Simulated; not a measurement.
Mo4+, configuration [Kr] 4d1.75 5p0.25 (fractional occupations, a model configuration). All-electron calculation, Dirac Kohn-Sham, Wu-Cohen GGA, spin-unpolarised, spherical densities, finite nucleus; open shells are shared between the two j in proportion to 2j + 1; Fermi nuclear charge, rms radius 4.4091 fm. Program: a radial shooting solver on a logarithmic mesh with Libxc functionals.

Radial electron density D(r) = 4 pi r^2 rho(r):

r (bohr),D(r) (e/bohr)
0.005948,16.41
0.007934,24.04
0.01067,33.62
0.01423,43.32
0.01913,51.05
0.02551,53.51
0.03403,50.30
0.04575,45.65
0.06102,47.71
0.08203,58.55
0.1094,65.61
0.1471,56.31
0.1962,42.29
0.2638,44.13
0.3518,49.92
0.473,36.00
0.6309,16.86
0.8482,11.25
1.131,10.36
1.521,5.543
2.029,1.633
2.727,0.3476
3.638,0.08462
4.891,0.01176
6.523,0.0005087

D(r) has 4 maxima, at r = 0.0247, 0.109, 0.341, 0.926 bohr, and minima at 0.0500, 0.219, 0.883 bohr, inside which lie 2.06, 11.09, 29.71 electrons.

Run time: the calculation behind this needed 0.2 s of wall time on one thread of Arm Neoverse N1. The host was shared with other jobs.
